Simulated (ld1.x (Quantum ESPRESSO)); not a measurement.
**Transferability test, RRKJ potential for Sc**

scandium, norm-conserving RRKJ (Kleinman–Bylander form), made with ld1.x (Quantum ESPRESSO) 7.5 (revPBE, scalar-relativistic). Core [Ne], reference 3s2 3p6 3d1 4s2 4p0. Waves: 3s (bound): rc 1.30 bohr; 3p (bound): rc 0.95 bohr; 3d (bound): rc 2.65 bohr. Local part: all-electron potential smoothed inside 2.25 bohr (lloc = -2). Core correction: Bessel-smoothed model core, default radius (core density twice the valence density).

Occupied shells without a wave of their own: 4s. They enter only through the test configuration that unscreens the potential, and ld1.x also counts them in the model core charge.

Energies are relative to the spin-unpolarised reference configuration 3s2 3p6 3d1 4s2 4p0; without spin polarisation the order of configurations can differ from experiment. The frozen-core shift is the all-electron ΔE with the core orbitals held at their reference shape minus the fully relaxed ΔE.

ld1.x takes every shell without a wave as core, so the model core holds the 4s electrons as well and exchange and correlation see them twice. This cancels in the reference configuration, but the file is broken for other ones, and its errors say nothing about a proper core correction.

| valence configuration | charge | ΔE all-electron (eV) | error AE − PS (meV) | frozen-core shift (meV) |
| --- | --- | --- | --- | --- |
| 3s2 3p6 3d1 4s1 4p0 | +1 | 6.834 | +143 | +0.3 |
| 3s2 3p6 3d1 4s0 4p0 | +2 | 19.474 | +51 | +0.8 |
| 3s2 3p6 3d0 4s0 4p0 | +3 | 44.269 | +739 | -1.5 |
| 3s2 3p6 3d2 4s1 4p0 | 0 | 1.670 | +222 | +1.9 |
| 3s2 3p6 3d1 4s0 4p1 | +1 | 10.215 | +311 | +0.4 |
| 3s2 3p6 3d1 4s1.5 4p0 | +0.5 | 2.732 | +97 | +0.2 |
| 3s2 3p5 3d1 4s2 4p0 | +1 | 40.187 | -339 | +7.4 |

A variational frozen-core shift is positive and of second order in the change. This column holds negative values, so the frozen-core run of ld1.x carries numerical noise or an error of first order here, and the column gives no more than the rough size of the effect.

Run time: the calculation behind this took 2.4 s on one thread (processor not recorded).
